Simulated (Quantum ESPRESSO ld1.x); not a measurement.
Results of a calculation; reference values are marked as such.
Neutral berkelium, 97 electrons, occupied as [Rn] 5f9 7s2. Code: ld1.x of Quantum ESPRESSO 7.5. Model: Dirac Kohn-Sham, PBEsol, spin-unpolarised, spherical densities, point nucleus; open shells are shared between the two j in proportion to 2j + 1.

Unscreened Slater integrals over Kohn-Sham orbitals (eV). Large and small components are both included.

integral           value
F0(5f7/2,5f7/2)   19.665
F2(5f7/2,5f7/2)   9.4833
F4(5f7/2,5f7/2)   6.1139
F6(5f7/2,5f7/2)   4.4629
F0(5f7/2,7s1/2)   7.9006
G3(5f7/2,7s1/2)  0.47516
F0(5f7/2,5f5/2)   20.061
F2(5f7/2,5f5/2)   9.7036
F4(5f7/2,5f5/2)   6.2646
G2(5f7/2,5f5/2)   9.6890
G4(5f7/2,5f5/2)   6.2574
G6(5f7/2,5f5/2)   4.5711
F0(5f7/2,6p3/2)   15.600
F2(5f7/2,6p3/2)   6.7412
G2(5f7/2,6p3/2)   4.5138
G4(5f7/2,6p3/2)   3.2799
F0(5f7/2,6p1/2)   17.527
G4(5f7/2,6p1/2)   4.4454
F0(7s1/2,7s1/2)   6.2101
F0(7s1/2,5f5/2)   7.9297
G3(7s1/2,5f5/2)  0.42577
F0(7s1/2,6p3/2)   7.6913
G1(7s1/2,6p3/2)  0.88896
F0(7s1/2,6p1/2)   7.8191
G1(7s1/2,6p1/2)  0.44083
F0(5f5/2,5f5/2)   20.477
F2(5f5/2,5f5/2)   9.9447
F4(5f5/2,5f5/2)   6.4316
F0(5f5/2,6p3/2)   15.793
F2(5f5/2,6p3/2)   6.7095
G2(5f5/2,6p3/2)   4.3343
G4(5f5/2,6p3/2)   3.1753
F0(5f5/2,6p1/2)   17.793
G2(5f5/2,6p1/2)   6.1087
F0(6p3/2,6p3/2)   13.868
F2(6p3/2,6p3/2)   7.5264
F0(6p3/2,6p1/2)   14.947
G2(6p3/2,6p1/2)   7.4943
F0(6p1/2,6p1/2)   16.433

Time and hardware: the run behind this took 1.5 s of wall time on one thread (processor not recorded).
